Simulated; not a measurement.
Reactions of CH6GeSSi, SMILES `[GeH3][SiH]1CS1`.

Calculated with an electronic-structure code (gas phase, PBE0-D4/def2-TZVP geometries, no zero-point term in ΔE). CBS: MP2 limit from def2 TZ/QZ plus the TZ coupled-cluster correction, frozen cores. This one scheme is used for every species. Double bonds are as drawn, so ΔE can hold a change between cis and trans. DFT in def2-TZVPP. For Ge, Se outer-core shells are correlated without core-valence functions, which leaves a few kJ/mol of doubt a bond. Scalar relativity is left out up to krypton. One conformer a species, not always the lowest.

```
                                                                       reaction  CCSD(T)/CBS(def2) (kJ/mol)
      `[GeH3][SiH]1CS1` + `C#C[Se][SiH3]` → `[SiH3][Se][GeH3]` + `C#C[SiH]1CS1`                        -116
                        `[GeH3][SiH]1CS1` + `BC` → `C[BH][GeH3]` + `C1[SiH2]S1`                           ?
                                       `[GeH3][SiH]1CS1` → `C1[SiH2][GeH2][S]1`                           ?
                                    `[GeH3][SiH]1CS1` → `[SiH3][CH]1[S][GeH2]1`                          34
               `[GeH3][SiH]1CS1` + `CC(O)=S` → `CC(=S)[O][GeH3]` + `C1[SiH2]S1`                          27
                  `[GeH3][SiH]1CS1` + `OB(F)F` → `O[B](F)[GeH3]` + `F[SiH]1CS1`                           ?
`[GeH3][SiH]1CS1` + `[SiH3]S[SiH2]Cl` → `Cl[SiH2][S][GeH3]` + `[SiH3][SiH]1CS1`                          31
      `[GeH3][SiH]1CS1` + `N=C(F)[SiH3]` → `F[SiH]1CS1` + `N=[C]([SiH3])[GeH3]`                        -124
                                   `[GeH3][SiH]1CS1` → `[CH2]1[SiH2][S][GeH2]1`                        -139
         `[GeH3][SiH]1CS1` + `C/C(F)=C\F` → `C/C(F)=[CH]/[GeH3]` + `F[SiH]1CS1`                        -204
```

(1) Fill in the missing values. (Best estimate.)

Largest T1 diagnostic: 0.017, for `CC(O)=S`.

Answers

(1) Computed: `[GeH3][SiH]1CS1` + `BC` → `C[BH][GeH3]` + `C1[SiH2]S1`: +28.7 kJ/mol; `[GeH3][SiH]1CS1` → `C1[SiH2][GeH2][S]1`: -29.3 kJ/mol; `[GeH3][SiH]1CS1` + `OB(F)F` → `O[B](F)[GeH3]` + `F[SiH]1CS1`: +40.7 kJ/mol.

Wall-clock times of runs on species here (5 to 12 atoms): PBE0-D4/def2-TZVPP single point (22 runs), 0.75 to 17 s each; PBE0-D4/def2-TZVP relaxation (22 runs), 7 s to 2.7 min each; CCSD(T)/def2-TZVPP single point (22 runs), 7 s to 7.3 min each; PBE0-D4/def2-TZVP vibrational analysis (17 runs), 20 s to 11 min each. They ran on 2 to 4 threads of various AMD EPYC, Arm Neoverse and Intel Xeon processors (where recorded). Some hosts were shared with other jobs. The program was a development build.
